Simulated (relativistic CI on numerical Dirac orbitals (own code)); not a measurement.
**Electric-dipole transitions in Lv43+**

Method of calculation: Dirac-Coulomb-Breit CI, separate exchange-only KLI orbitals for each configuration, model QED, unscaled Slater integrals (own radial code, finite nucleus).

CI space (outside the closed core [Kr] 4d10 4f14): 5s2 5p6 5d5, 5s2 5p6 5d4 5f, 5s2 5p5 5d6, 5s2 5p6 5d4 5g, 5s2 5p6 5d4 6s, 5s2 5p5 5d5 5f, 5s 5p6 5d6, 5s2 5p6 5d3 5f 6s, 5s2 5p6 5d4 6p, 5s2 5p5 5d5 5g, 5s 5p6 5d5 5f, 5s2 5p6 5d3 6s 6p, 5s2 5p6 5d4 7s, 5s2 5p6 5d3 6s2, 5s2 5p6 5d2 5f 6s2, 5s2 5p6 5d2 5g 6s2, 5s2 5p5 5d3 5f 6s2, 5p6 5d7, 5p5 5d8, 5p5 5d7 5f. Double excitations out of closed p, d and f shells are left out; levels of such configurations are missing from the list, as are those of other unlisted configurations, and high levels can miss mixing partners. These lack a partner that the ground configuration has and come out too high: 5s2 5p5 5d5 5g.

| λ vac (Å) | Lower | Upper | A (s⁻¹) | gf | Branching (%) |
| --- | --- | --- | --- | --- | --- |
| 40.177 | 5s2 5p6 5d5 2D_5/2 [1] | 5s2 5p6 5d4 5f 4G°_5/2 [133] | 1.72e+12 | 2.50e+00 | 73.9 |
| 40.190 | 5s2 5p6 5d5 2H_11/2 [4] | 5s2 5p6 5d4 5f 2I°_11/2 [305] | 1.45e+12 | 4.21e+00 | 21.6 |
| 40.222 | 5s2 5p6 5d5 4G_7/2 [3] | 5s2 5p6 5d4 5f 2G°_9/2 [302] | 1.50e+12 | 3.65e+00 | 40.4 |
| 40.235 | 5s2 5p6 5d5 2D_5/2 [7] | 5s2 5p6 5d4 5f 2G°_7/2 [320] | 2.86e+12 | 5.56e+00 | 46.6 |
| 40.238 | 5s2 5p6 5d5 4G_7/2 [3] | 5s2 5p6 5d4 5f 2F°_7/2 [301] | 1.81e+12 | 3.52e+00 | 35.2 |
| 40.240 | 5s2 5p6 5d5 2D_5/2 [1] | 5s2 5p6 5d4 5f 2D°_5/2 [132] | 8.04e+12 | 1.17e+01 | 98.1 |
| 40.257 | 5s2 5p6 5d5 4G_7/2 [3] | 5s2 5p6 5d4 5f 4G°_9/2 [300] | 1.35e+12 | 3.28e+00 | 25.6 |
| 40.272 | 5s2 5p6 5d5 2D_3/2 [10] | 5s2 5p6 5d4 5f 2F°_5/2 [340] | 3.98e+12 | 5.81e+00 | 77.8 |
| 40.286 | 5s2 5p6 5d5 2G_9/2 [6] | 5s2 5p6 5d4 5f 2H°_11/2 [311] | 2.43e+12 | 7.09e+00 | 45.9 |
| 40.288 | 5s2 5p6 5d5 2F_7/2 [8] | 5s2 5p6 5d4 5f 2G°_9/2 [322] | 7.20e+12 | 1.75e+01 | 81.1 |
| 40.368 | 5s2 5p6 5d5 2D_5/2 [1] | 5s2 5p6 5d4 5f 2F°_7/2 [131] | 8.62e+12 | 1.69e+01 | 99.3 |
| 40.375 | 5s2 5p6 5d5 2H_11/2 [4] | 5s2 5p6 5d4 5f 2I°_13/2 [299] | 9.14e+12 | 3.13e+01 | 99.7 |
| 40.381 | 5s2 5p6 5d5 2D_5/2 [1] | 5s2 5p6 5d4 5f 2P°_3/2 [129] | 8.41e+12 | 8.23e+00 | 99.4 |
| 40.409 | 5s2 5p6 5d5 2F_7/2 [8] | 5s2 5p6 5d4 5f 2G°_7/2 [320] | 2.25e+12 | 4.40e+00 | 36.6 |
| 40.431 | 5s2 5p6 5d5 6S_5/2 [2] | 5s2 5p6 5d4 5f 4F°_3/2 [272] | 3.00e+12 | 2.94e+00 | 57.3 |
| 40.436 | 5s2 5p6 5d5 2G_9/2 [6] | 5s2 5p6 5d4 5f 2I°_11/2 [305] | 3.98e+12 | 1.17e+01 | 59.2 |
| 40.478 | 5s2 5p6 5d5 2D_5/2 [7] | 5s2 5p6 5d4 5f 2F°_5/2 [313] | 4.95e+12 | 7.29e+00 | 60.8 |
| 40.500 | 5s2 5p6 5d5 6S_5/2 [2] | 5s2 5p6 5d4 5f 2D°_3/2 [269] | 2.69e+12 | 2.64e+00 | 69.1 |
| 40.597 | 5s2 5p6 5d5 4G_7/2 [3] | 5s2 5p6 5d4 5f 4D°_5/2 [285] | 3.93e+12 | 5.83e+00 | 64.3 |
| 40.603 | 5s2 5p6 5d5 6S_5/2 [2] | 5s2 5p6 5d4 5f 4D°_5/2 [265] | 2.87e+12 | 4.26e+00 | 81.4 |
| 40.603 | 5s2 5p6 5d5 2G_9/2 [6] | 5s2 5p6 5d4 5f 4G°_9/2 [300] | 2.18e+12 | 5.39e+00 | 41.4 |
| 40.662 | 5s2 5p6 5d5 6S_5/2 [2] | 5s2 5p6 5d4 5f 4D°_5/2 [264] | 3.13e+12 | 4.65e+00 | 66.6 |
| 40.666 | 5s2 5p6 5d5 6S_5/2 [2] | 5s2 5p6 5d4 5f 4D°_7/2 [263] | 1.36e+12 | 2.69e+00 | 32.5 |
| 40.759 | 5s2 5p6 5d5 2H_11/2 [4] | 5s2 5p6 5d4 5f 2H°_11/2 [282] | 3.40e+12 | 1.01e+01 | 73.8 |
| 40.852 | 5s2 5p6 5d5 4D_3/2 [5] | 5s2 5p6 5d4 5f 4F°_5/2 [279] | 2.42e+12 | 3.63e+00 | 46.2 |
| 40.970 | 5s2 5p6 5d5 4G_7/2 [3] | 5s2 5p6 5d4 5f 2G°_9/2 [273] | 1.66e+12 | 4.19e+00 | 42.3 |
| 41.125 | 5s2 5p6 5d5 4G_7/2 [3] | 5s2 5p6 5d4 5f 4F°_9/2 [267] | 1.85e+12 | 4.69e+00 | 48.8 |
| 41.140 | 5s2 5p6 5d5 2H_11/2 [4] | 5s2 5p6 5d4 5f 4G°_11/2 [270] | 2.90e+12 | 8.82e+00 | 64.9 |
| 42.734 | 5s2 5p6 5d5 2I_13/2 [15] | 5s2 5p6 5d4 5f 2I°_13/2 [393] | 2.61e+12 | 1.00e+01 | 71.3 |
| 49.760 | 5s2 5p6 5d5 2H_11/2 [4] | 5s2 5p6 5d4 5f 2I°_13/2 [112] | 7.02e+11 | 3.65e+00 | 99.7 |

Terms are leading LS components. Brackets give the number of a level in order of energy, since labels repeat. The list gives strong lines, with weight on those to low levels, without lines whose two gauges differ by over a factor of 2.5, among the lowest 400 of 10458 levels, so that lines to higher ones, which can be the strongest, are missing. Levels whose partners in the same complex of configurations lie outside the list can be far off, and so can their lines. Rates are taken at the computed energies, electric ones in the length gauge.

At this charge energies of transitions that change n are usually good to better than 1 %, and those within a shell (Δn = 0) to a few per cent.

LS names give the leading component of a level, which can be under half, so a name can repeat, a term be missing and a line seem to break the LS rules.

The calculation behind this took 13 s of wall time on one thread of AMD EPYC 7R43 (Zen 3). The host was shared with other jobs.
